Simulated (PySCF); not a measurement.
fluoroethylene carbonate (C₃H₃FO₃), singlet, at a GFN2-xTB geometry; B3LYP/6-31G, IEF-PCM(2-propanol) in PySCF.

The PySCF input:
```python
from pyscf import gto, scf, dft, solvent

mol = gto.M(
    atom='''
O     2.28171674    0.00183083    0.24036537
C     1.13046802    0.10135341    0.00916983
O     0.45776563    1.25266604   -0.12266770
C    -0.89808577    1.00807215   -0.42705147
C    -1.01341539   -0.52462465   -0.31593265
F    -1.71027590   -0.85935176    0.81397547
O     0.29178873   -0.95801497   -0.19885144
H    -1.53557081    1.50510836    0.30810886
H    -1.11882790    1.37535297   -1.43251139
H    -1.51708797   -1.02695625   -1.14926106
''',
    basis='6-31g',
    verbose=4,
)

mf = dft.RKS(mol)
mf.xc = 'b3lyp'
mf = mf.PCM()
mf.with_solvent.method = 'IEF-PCM'
mf.with_solvent.eps = 19.264
mf.with_solvent.vdw_scale = 1.4
mf.kernel()
```

The log (banner, timings and long lists left out):

```
PySCF version 2.14.0

[INPUT] verbose = 4
[INPUT] num. atoms = 10
[INPUT] num. electrons = 54
[INPUT] charge = 0
[INPUT] spin (= nelec alpha-beta = 2S) = 0
[INPUT] symmetry False subgroup None
[INPUT] Mole.unit = angstrom
[INPUT] Symbol           X                Y                Z      unit          X                Y                Z       unit  Magmom
[INPUT]  1 O      2.281716740000   0.001830830000   0.240365370000 AA    4.311819732435   0.003459767281   0.454224719130 Bohr   0.0
[INPUT]  2 C      1.130468020000   0.101353410000   0.009169830000 AA    2.136274950379   0.191530186691   0.017328467309 Bohr   0.0
[INPUT]  3 O      0.457765630000   1.252666040000  -0.122667700000 AA    0.865051669939   2.367195741143  -0.231808357330 Bohr   0.0
[INPUT]  4 C     -0.898085770000   1.008072150000  -0.427051470000 AA   -1.697136141669   1.904980277301  -0.807010319393 Bohr   0.0
[INPUT]  5 C     -1.013415390000  -0.524624650000  -0.315932650000 AA   -1.915077537519  -0.991396906696  -0.597026182308 Bohr   0.0
[INPUT]  6 F     -1.710275900000  -0.859351760000   0.813975470000 AA   -3.231953048444  -1.623939471063   1.538190710414 Bohr   0.0
[INPUT]  7 O      0.291788730000  -0.958014970000  -0.198851440000 AA    0.551400785935  -1.810385916533  -0.375774761075 Bohr   0.0
[INPUT]  8 H     -1.535570810000   1.505108360000   0.308108860000 AA   -2.901808275777   2.844242588193   0.582241361952 Bohr   0.0
[INPUT]  9 H     -1.118827900000   1.375352970000  -1.432511390000 AA   -2.114278311522   2.599040437907  -2.707054197420 Bohr   0.0
[INPUT] 10 H     -1.517087970000  -1.026956250000  -1.149261060000 AA   -2.866880770172  -1.940666054410  -2.171788649027 Bohr   0.0

nuclear repulsion = 323.450279920089
number of shells = 41
number of NR pGTOs = 166
number of NR cGTOs = 69
basis = 6-31g
ecp = {}

******** <class 'pyscf.solvent._attach_solvent.PCMRKS'> ********
method = PCMRKS
initial guess = minao
damping factor = 0
level_shift factor = 0
DIIS = <class 'pyscf.scf.diis.CDIIS'>
diis_start_cycle = 1
diis_space = 8
diis_damp = 0
SCF conv_tol = 1e-09
SCF conv_tol_grad = None
SCF max_cycles = 50
direct_scf = True
direct_scf_tol = 1e-13
XC library pyscf.dft.libxc version 7.1.2
    S. Lehtola, C. Steigemann, M. J. T. Oliveira, and M. A. L. Marques,  SoftwareX 7, 1–5 (2018)
XC functionals = b3lyp
    P. J. Stephens, F. J. Devlin, C. F. Chabalowski, and M. J. Frisch,  J. Phys. Chem. 98, 11623 (1994)
radial grids:
    Treutler-Ahlrichs [JCP 102, 346 (1995); DOI:10.1063/1.469408] (M4) radial grids

becke partition: Becke, JCP 88, 2547 (1988); DOI:10.1063/1.454033
pruning grids: <function nwchem_prune>
grids dens level: 3
symmetrized grids: False
atomic radii adjust function: <function treutler_atomic_radii_adjust>
small_rho_cutoff = 0
******** <class 'pyscf.solvent.pcm.PCM'> (In testing) ********

WARN: PCM is an experimental feature. It is still in testing.
Features and APIs may be changed in the future.

lebedev_order = 29 (302 grids per sphere)
eps = 19.264
frozen = False
Set gradient conv threshold to 3.16228e-05
Initial guess from minao.
tot grids = 128288
PCM E_diel = -0.000258932203120198
Solvent Energy = -0.000258932203120198
init E= -442.922765337065
  HOMO = -0.351310086209717  LUMO = -0.0169600116066553  gap/eV = 9.09813
PCM E_diel = -0.024309618788186
Solvent Energy = -0.024309618788186
cycle= 1 E= -441.205939838853  delta_E= 1.72  |g|= 1.17  |ddm|= 3.39
  HOMO = -0.187260887926187  LUMO = 0.0279685312288711  gap/eV = 5.85669
PCM E_diel = -0.00878099762573941
Solvent Energy = -0.00878099762573941
cycle= 2 E= -440.562111840227  delta_E= 0.644  |g|= 2.18  |ddm|= 2.87
  HOMO = -0.314363002813506  LUMO = 0.000717641343937814  gap/eV = 8.57378
PCM E_diel = -0.014226245901485
Solvent Energy = -0.014226245901485
cycle= 3 E= -441.456697434655  delta_E= -0.895  |g|= 0.371  |ddm|= 2.06
  HOMO = -0.323096238986693  LUMO = 0.00153936821911538  gap/eV = 8.83378
PCM E_diel = -0.0113680722236759
Solvent Energy = -0.0113680722236759
cycle= 4 E= -441.482047051443  delta_E= -0.0253  |g|= 0.0717  |ddm|= 0.33
  HOMO = -0.32870603918756  LUMO = -3.11013674649807e-05  gap/eV = 8.94370
PCM E_diel = -0.0115752283324528
Solvent Energy = -0.0115752283324528
cycle= 5 E= -441.48291580471  delta_E= -0.000869  |g|= 0.0159  |ddm|= 0.0518
  HOMO = -0.327479871596314  LUMO = 0.00186212309962963  gap/eV = 8.96185
PCM E_diel = -0.0115802377308897
Solvent Energy = -0.0115802377308897
cycle= 6 E= -441.482968373621  delta_E= -5.26e-05  |g|= 0.00603  |ddm|= 0.0159
  HOMO = -0.327484589960491  LUMO = 0.00220408839831876  gap/eV = 8.97129
PCM E_diel = -0.0115986065792006
Solvent Energy = -0.0115986065792006
cycle= 7 E= -441.482974526605  delta_E= -6.15e-06  |g|= 0.00199  |ddm|= 0.00519
  HOMO = -0.327660174373789  LUMO = 0.00212587170166323  gap/eV = 8.97394
PCM E_diel = -0.0116067891793156
Solvent Energy = -0.0116067891793156
cycle= 8 E= -441.482975245423  delta_E= -7.19e-07  |g|= 0.000447  |ddm|= 0.00177
  HOMO = -0.327731110567927  LUMO = 0.00206918881493978  gap/eV = 8.97432
PCM E_diel = -0.0116114017564182
Solvent Energy = -0.0116114017564182
cycle= 9 E= -441.482975290645  delta_E= -4.52e-08  |g|= 6.99e-05  |ddm|= 0.000481
  HOMO = -0.327729524095357  LUMO = 0.0020747442393767  gap/eV = 8.97443
PCM E_diel = -0.0116112426352042
Solvent Energy = -0.0116112426352042
cycle= 10 E= -441.482975291758  delta_E= -1.11e-09  |g|= 2.05e-05  |ddm|= 9.65e-05
  HOMO = -0.327730178686656  LUMO = 0.00207492944059506  gap/eV = 8.97445
PCM E_diel = -0.01161123634844
Solvent Energy = -0.01161123634844
cycle= 11 E= -441.482975291823  delta_E= -6.58e-11  |g|= 6.38e-06  |ddm|= 2.01e-05
  HOMO = -0.327729954961496  LUMO = 0.00207471073963328  gap/eV = 8.97444
PCM E_diel = -0.0116112736961625
Solvent Energy = -0.0116112736961625
Extra cycle  E= -441.48297529182  delta_E= 3.87e-12  |g|= 9.57e-06  |ddm|= 1.28e-05
converged SCF energy = -441.48297529182
```
